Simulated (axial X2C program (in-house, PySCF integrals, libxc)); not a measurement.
## EsNC⁺: the levels of the configuration f11 s0

Computed with an axial X2C code built on PySCF integrals: two-component X2C with atomic mean-field Coulomb and Gaunt terms, basis Es dyall-v3z, N dyall-v3z, C dyall-v3z (cores contracted in-house). Orbitals come from Hartree–Fock averaged over the configuration Es f11 s0; CI then distributes these electrons over the f, s shells of Es. The speed of light was multiplied by 2, so these are model numbers.

Es–N–C held linear, bonds 2.296 and 1.170 Å (the second held) (near the minimum of the configuration average).

Lowest levels of this model:

```
   Ω  energy (cm⁻¹)     g∥  configuration
 1/2              0   1.24       100% f11
 3/2             59   3.69       100% f11
 5/2            146   6.08       100% f11
11/2            155  13.20       100% f11
 9/2            201  10.74       100% f11
 7/2            208   8.40       100% f11
13/2            214  15.72       100% f11
15/2            798  17.99       100% f11
 1/2           2857   1.15       100% f11
 3/2           2888   3.39       100% f11
 5/2           2930   5.54       100% f11
 7/2           2962   7.70       100% f11
 9/2           2991  10.01       100% f11
11/2           3052  12.40       100% f11
13/2           3476  14.27       100% f11
 1/2           4946   1.02       100% f11
 3/2           4970   2.93       100% f11
 5/2           5005   4.74       100% f11
 7/2           5046   6.72       100% f11
 9/2           5101   8.96       100% f11
11/2           5474  10.43       100% f11
 1/2           6485   0.61       100% f11
 7/2           6571   5.27       100% f11
 3/2           6603   2.02       100% f11
 5/2           6648   3.70       100% f11
 9/2           7057   6.43       100% f11
11/2          15309  12.08       100% f11
```

g∥ is the magnitude of 2⟨Lz + ge Sz⟩ for the +Ω component.

Task: From Ω and g∥ of the lowest level, whose 2⟨Lz + ge Sz⟩ is positive, find ⟨Sz⟩ and ⟨Lz⟩ (ge = 2.0023).

Result: Ω = ⟨Lz⟩ + ⟨Sz⟩ = 1/2 and ⟨Lz⟩ + ge⟨Sz⟩ = 0.620, so ⟨Sz⟩ = 0.12 and ⟨Lz⟩ = 0.38.

Occupations of the active spinors in the lowest level by ω, shell by shell in order of energy: -7/2: 0.84; -5/2: 0.96 0.47; -3/2: 0.89 0.78; -1/2: 0.99 0.45 0.00; 1/2: 0.96 0.65 0.00; 3/2: 0.88 0.68; 5/2: 0.97 0.57; 7/2: 0.93. The leading determinant has weight 0.28 among 447.

This point took 7.9 s on 1 thread of Intel(R) Xeon(R) Platinum 8259CL CPU @ 2.50GHz (Skylake/Cascade Lake), with other jobs on the host.

Dynamic correlation is missing, so gaps between terms are too wide and other configurations may lie lower; the lowest level listed is that of this model, not necessarily the ground state. At most 4 roots were kept for each Ω > 0 (twice that for Ω = 0) within 2.2 eV of the lowest, so higher up levels can be missing between those listed; levels with Ω > 0 are doubly degenerate and listed once, Ω = 0 levels singly. States that fill the shells left empty in the average are placed too high. The molecule was held linear; bending was not examined.
